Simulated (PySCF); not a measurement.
H₃Si, charge +1, singlet, at a GFN2-xTB geometry (a state made from the parent by changing its charge); PySCF with DF-CAMB3LYP/def2-SVP.

Input for PySCF:
```python
from pyscf import gto, scf, dft

mol = gto.M(
    atom='''
Si   -0.000000    0.000000    0.000000
H    -0.624654    1.325013   -0.001751
H     1.458967   -0.122009   -0.048824
H    -0.834313   -1.203004    0.050575
''',
    basis='def2-svp',
    charge=1,
    spin=0,
    verbose=4,
)

mf = dft.RKS(mol)
mf.xc = 'camb3lyp'
mf = mf.density_fit(auxbasis='def2-universal-jkfit')
mf.kernel()
```

Output, abridged:

```
PySCF version 2.14.0

[INPUT] verbose = 4
[INPUT] num. atoms = 4
[INPUT] num. electrons = 16
[INPUT] charge = 1
[INPUT] spin (= nelec alpha-beta = 2S) = 0
[INPUT] symmetry False subgroup None
[INPUT] Mole.unit = angstrom
[INPUT] Symbol           X                Y                Z      unit          X                Y                Z       unit  Magmom
[INPUT]  1 Si     0.000000000000   0.000000000000   0.000000000000 AA    0.000000000000   0.000000000000   0.000000000000 Bohr   0.0
[INPUT]  2 H     -0.624654000000   1.325013000000  -0.001751000000 AA   -1.180424982614   2.503911681488  -0.003308910444 Bohr   0.0
[INPUT]  3 H      1.458967000000  -0.122009000000  -0.048824000000 AA    2.757048054778  -0.230563594732  -0.092263988306 Bohr   0.0
[INPUT]  4 H     -0.834313000000  -1.203004000000   0.050575000000 AA   -1.576623072164  -2.273348086756   0.095572898750 Bohr   0.0

nuclear repulsion = 15.7979526938608
number of shells = 17
number of NR pGTOs = 57
number of NR cGTOs = 33
basis = def2-svp
ecp = {}

******** <class 'pyscf.df.df_jk.DFRKS'> ********
method = DFRKS
initial guess = minao
damping factor = 0
level_shift factor = 0
DIIS = <class 'pyscf.scf.diis.CDIIS'>
diis_start_cycle = 1
diis_space = 8
diis_damp = 0
SCF conv_tol = 1e-09
SCF conv_tol_grad = None
SCF max_cycles = 50
direct_scf = False
XC library pyscf.dft.libxc version 7.1.2
    S. Lehtola, C. Steigemann, M. J. T. Oliveira, and M. A. L. Marques,  SoftwareX 7, 1–5 (2018)
XC functionals = camb3lyp
    T. Yanai, D. P. Tew, and N. C. Handy,  Chem. Phys. Lett. 393, 51 (2004)
radial grids:
    Treutler-Ahlrichs [JCP 102, 346 (1995); DOI:10.1063/1.469408] (M4) radial grids

becke partition: Becke, JCP 88, 2547 (1988); DOI:10.1063/1.454033
pruning grids: <function nwchem_prune>
grids dens level: 3
symmetrized grids: False
atomic radii adjust function: <function treutler_atomic_radii_adjust>
small_rho_cutoff = 0
Set gradient conv threshold to 3.16228e-05
Initial guess from minao.
tot grids = 48608
******** <class 'pyscf.df.df.DF'> ********
auxbasis = def2-universal-jkfit
Create RSH-DF object <pyscf.df.df.DF object> for omega=0.33
******** <class 'pyscf.df.df.DF'> ********
auxbasis = auxmol.basis = def2-universal-jkfit
init E= -290.88938124683
  HOMO = -0.405922848769922  LUMO = -0.128638079410825  gap/eV = 7.54530
cycle= 1 E= -290.807630338558  delta_E= 0.0818  |g|= 0.246  |ddm|= 1.61
  HOMO = -0.740571205424869  LUMO = -0.382256890124595  gap/eV = 9.75023
cycle= 2 E= -290.832540969904  delta_E= -0.0249  |g|= 0.077  |ddm|= 0.58
  HOMO = -0.707900088992935  LUMO = -0.339111388357379  gap/eV = 10.03525
cycle= 3 E= -290.834354494519  delta_E= -0.00181  |g|= 0.00427  |ddm|= 0.132
  HOMO = -0.704925384169585  LUMO = -0.337083302210789  gap/eV = 10.00949
cycle= 4 E= -290.83435980596  delta_E= -5.31e-06  |g|= 0.000527  |ddm|= 0.00624
  HOMO = -0.70510263510572  LUMO = -0.337256925397452  gap/eV = 10.00959
cycle= 5 E= -290.83435994523  delta_E= -1.39e-07  |g|= 3.24e-05  |ddm|= 0.00117
  HOMO = -0.705113878682754  LUMO = -0.337262232528082  gap/eV = 10.00975
cycle= 6 E= -290.834359945943  delta_E= -7.13e-10  |g|= 3.65e-06  |ddm|= 0.000107
  HOMO = -0.705113631045571  LUMO = -0.337262846011124  gap/eV = 10.00973
Extra cycle  E= -290.834359945952  delta_E= -8.53e-12  |g|= 9.24e-07  |ddm|= 8.65e-06
converged SCF energy = -290.834359945952
```
